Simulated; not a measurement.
Species: Lr XVII. Configuration: [Hg] 5f7.

All-electron calculation, scalar-relativistic Kohn-Sham, r2SCAN, spin-polarised, spherical densities, finite nucleus; open shells are filled with parallel spins first (spin-orbit coupling, left out, can overturn this in heavy ions); meta-GGA in the generalised Kohn-Sham scheme; Fermi nuclear charge, rms radius 5.95 fm (estimated from 0.836 A^(1/3) + 0.57 fm). Program: a radial shooting solver on a logarithmic mesh with Libxc functionals.

Energy parts (eV):
total: -1018172.44
kinetic: 1266342.26
electron-nucleus: -2612475.60
Hartree: 343454.57
exchange-correlation: -15493.67

Orbitals (lengths in bohr, moments of r in powers of bohr; <r^-3> diverges for s and p1/2):
orbital  occ.  eigenvalue (eV)  <r^-3>      <r>       <r^4>
1s up       1        -154237.0       -  0.01142   1.045e-07
1s down     1        -154237.0       -  0.01142   1.045e-07
2s up       1        -30484.20       -  0.04789  0.00001344
2s down     1        -30484.19       -  0.04789  0.00001344
2p up       3        -24210.15   78160  0.04633  0.00001405
2p down     3        -24210.12   78170  0.04633  0.00001405
3s up       1        -8225.529       -   0.1240   0.0004727
3s down     1        -8223.103       -   0.1240   0.0004724
3p up       3        -6522.466   19880   0.1311   0.0006257
3p down     3        -6519.829   19890   0.1311   0.0006255
3d up       5        -5294.671    1954   0.1202   0.0004940
3d down     5        -5292.634    1956   0.1202   0.0004936
4s up       1        -2473.313       -   0.2655    0.009005
4s down     1        -2472.260       -   0.2656    0.009016
4p up       3        -1917.693    5566   0.2910     0.01338
4p down     3        -1917.090    5558   0.2911     0.01338
4d up       5        -1447.296   510.6   0.3005     0.01637
4d down     5        -1446.447   509.9   0.3005     0.01633
4f up       7        -982.7655   118.5   0.2889     0.01599
4f down     7        -980.7853   118.4   0.2889     0.01592
5s up       1        -823.7645       -   0.5340      0.1400
5s down     1        -817.6177       -   0.5319      0.1381
5p up       3        -642.9531    1492   0.6025      0.2302
5p down     3        -634.9314    1514   0.6005      0.2282
5d up       5        -474.6957   122.5   0.6755      0.3791
5d down     5        -465.6827   124.0   0.6742      0.3792
5f up       7        -312.3808   21.81   0.7898      0.7699
5f down     0        -303.0743   21.90   0.7922      0.7892
6s up       1        -350.7898       -    1.017       1.768
6s down     1        -343.8755       -    1.025       1.822

The highest occupied level is 5f up at -312.38 eV. The spin density at the nucleus is -158.8 e/bohr^3 (1s 1.0, 2s -8.4, 3s -123.9, 4s 151.0, 5s -343.9, 6s 165.4). For comparison, the ionisation energy in NIST's Atomic Spectra Database is 344 eV (theoretical). In exact Kohn-Sham theory the highest level is minus the ionisation energy, but local and semilocal functionals leave it too shallow, through self-interaction and a potential that decays too fast; potentials with the right tail come closer.

Run time: the run behind this took 0.25 s on one thread (processor not recorded).
